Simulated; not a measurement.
Correlation energies from several functionals, in hartree. Species: Eu2+ [Xe] 4f7; C2+ [He] 2s2; Rb+ [Kr]; Ir62+ [Ne] 3s2 3p3; Ga3+ [Ar] 3d10. Method: non-relativistic Kohn-Sham, PBE, spin-polarised, spherical densities, point nucleus; computed with a radial shooting solver on a logarithmic mesh with Libxc functionals. Every spin shell is full or empty, so the densities are truly spherical. Functionals are evaluated on that one density, not self-consistently.

| functional | Eu2+ | C2+ | Rb+ | Ir62+ | Ga3+ |
|---|---|---|---|---|---|
| PW92 | -6.1122 | -0.27400 | -3.3266 | -1.9569 | -2.6247 |
| Wigner | -3.2200 | -0.19954 | -1.9186 | -0.75997 | -1.5079 |
| PBE | -3.4902 | -0.095957 | -1.7920 | -0.66271 | -1.3861 |
| PBEsol | -3.9293 | -0.11808 | -2.0453 | -0.79723 | -1.5834 |
| LYP | -3.2035 | -0.11461 | -1.7731 | -0.77507 | -1.3899 |
| P86 | -3.9385 | -0.10780 | -2.0373 | -1.1737 | -1.5686 |
| PW91 | -3.7618 | -0.10874 | -1.9436 | -0.82602 | -1.5068 |
| OP (B88) | -3.1279 | -0.12166 | -1.7160 | -0.74156 | -1.3566 |
| TPSS | -3.4913 | -0.097704 | -1.7955 | -0.66998 | -1.3891 |
| SCAN | -3.5192 | -0.096257 | -1.7836 | -0.69156 | -1.3840 |
| r2SCAN | -3.5356 | -0.096550 | -1.7986 | -0.69813 | -1.3917 |
| Tao-Mo | -3.3953 | -0.074511 | -1.7137 | -0.62101 | -1.3236 |

Run times: 5 timed runs behind this took 0.11 to 0.29 s of wall time each (median 0.17 s), on one thread (processor not recorded).
